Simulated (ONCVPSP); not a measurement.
## PBE ONCV dataset for magnesium, fully relativistic all-electron reference.

magnesium (Mg), optimised norm-conserving Vanderbilt (ONCV), made with ONCVPSP 4.0.1 (PBE, fully relativistic). Core [Ne], reference 3s2. Waves: 3s: rc 2.25 bohr, ncon 4, nbas 9, qcut 2.6 1/bohr, 2 projectors, debl 3.2 Ha; p scattering state at 0.18 Ha: rc 2.40 bohr, ncon 3, nbas 6, qcut 3.6 1/bohr, 3 projectors, debl 2.7 Ha; d scattering state at 0.18 Ha: rc 2.40 bohr, ncon 4, nbas 8, qcut 4.1 1/bohr, 2 projectors, debl 0.7 Ha. Local part: polynomial inside 1.60 bohr (lpopt 3, dvloc0 0 Ha). Core correction: polynomial model core, fcfact 0.7.

Open shells are filled in proportion to 2j + 1.

In the p channel the program set the typed energies aside and used 0.050, 2.750, 5.450 Ha (j = l + 1/2; the other j can differ).

Estimate the cutoffs (Ha) at which the residual kinetic energy of the hardest occupied pseudo-wave falls to 1 and 0.1 mHa per electron.

3.5 Ha and 21 Ha. The cutoffs count occupied waves only; projector 2 of the s channel, the hardest unoccupied one, needs 52 Ha at the loose tolerance.

Does the potential have ghost states?

No bound ghost flagged; GHOST(+) flagged for s at 115.0 eV.

Tests: 3s1; 3s1.5; 3s1 3p1; 3s0 3p2. Which has the largest error in its energy relative to the reference configuration, and how large is it?

3s0 3p2, with -7.6 meV (all-electron minus pseudo) on +7.18 eV.

Time and hardware: the ONCVPSP run behind this took 7.3 s of wall time on one thread (processor not recorded).
